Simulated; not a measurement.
Program: an electronic-structure code. Geometries: PBE0-D4/def2-TZVP. ΔE: electronic, gas phase. CBS: MP2 limit from def2 TZ/QZ plus the TZ coupled-cluster correction, frozen cores. This one scheme is used for every species. DFT in def2-TZVPP. B3LYP here is the variant with VWN-RPA as its local correlation; programs differ in this. For Ga outer-core shells are correlated without core-valence functions, which leaves a few kJ/mol of doubt a bond. Scalar relativity is left out up to krypton. Each species was taken in one conformer, which may not be the lowest.

Reaction (cleavage of the Ga–Si bond): `[BH2][GaH][SiH3]` + `CCO` → `[BH2][GaH][O]CC` + SiH₄

```
             level  ΔE (kcal/mol)  difference from CCSD(T)/CBS
            PBE-D4           -7.8                          4.2
           PBE0-D4           -8.0                          4.0
          B3LYP-D4          -12.1                         -0.1
           ωB97X-V          -12.3                         -0.3
           ωB97M-V          -11.7                          0.3
              PBE0           -7.6                          4.4
   CCSD/def2-TZVPP          -12.7                         -0.7
CCSD(T)/def2-TZVPP          -12.8                         -0.8
    MP2/def2-QZVPP          -14.1                         -2.1
SCS-MP2/def2-QZVPP          -15.0                         -3.0
       CCSD(T)/CBS          -12.0                            0
```

Largest T1 diagnostic among the species: 0.014.

CCSD(T)/CBS has its own doubt, a few kJ/mol and more with outer-core shells, so smaller differences from it don't rank the levels.

Wall-clock times of runs on species here (5 to 13 atoms): PBE-D4/def2-TZVPP single point (4 runs), 0.6 to 7.5 s each on 2 threads, plus one NVIDIA H100 GPU for one of the runs; PBE0-D4/def2-TZVP vibrational analysis (3 runs), 9 s to 2.3 min each on 2 threads. They ran on AMD EPYC 7R13 or Arm Neoverse V1 (where recorded). Some hosts and some GPUs were shared, so the times are rough. The program was a development build.
